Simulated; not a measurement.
Values are calculated unless marked as measured or tabulated.
Ionisation ladder of rutherfordium, from Rf I to Rf III. Each ion is in the ground configuration listed by NIST, and IE = E(next ion) - E(this ion). Code: a radial shooting solver on a logarithmic mesh with Libxc functionals. Model: scalar-relativistic Kohn-Sham, PBE, spin-polarised, spherical densities, point nucleus; open shells are filled with parallel spins first (spin-orbit coupling, left out, can overturn this in heavy ions).

[
 {"species": "Rf I", "configuration": "[Rn] 5f14 6d2 7s2", "E (hartree)": "-38524.8073", "IE, Delta-SCF (eV)": "5.911", "-e(HOMO) (eV)": "2.484", "HOMO": "6d up", "IE, NIST (eV)": "6.02", "kind": "theory", "error (eV)": "-0.109"},
 {"species": "Rf II", "configuration": "[Rn] 5f14 6d1 7s2", "E (hartree)": "-38524.5901", "IE, Delta-SCF (eV)": "13.822", "-e(HOMO) (eV)": "9.633", "HOMO": "6d up", "IE, NIST (eV)": "14.35", "kind": "theory", "error (eV)": "-0.528"},
 {"species": "Rf III", "configuration": "[Rn] 5f14 7s2", "E (hartree)": "-38524.0821", "IE, Delta-SCF (eV)": "23.931", "-e(HOMO) (eV)": "20.356", "HOMO": "7s", "IE, NIST (eV)": "23.84", "kind": "theory", "error (eV)": "+0.091"}
]

Reference values: NIST Atomic Spectra Database (exp. = measured, semi-emp. = semi-empirical, theory = theoretical value adopted there). The ionisation energy per charge of the ion left behind rises most, in proportion, at Rf II ([Rn] 5f14 6d1 7s2), from 5.911 to 6.911 eV. Open shells are spherical and high-spin; term and fine-structure splittings are not resolved. Spin-orbit splitting is averaged out at the scalar-relativistic level.

Run times: 4 timed runs behind this needed 0.39 to 3.5 s of wall time each, on one thread (processor not recorded).
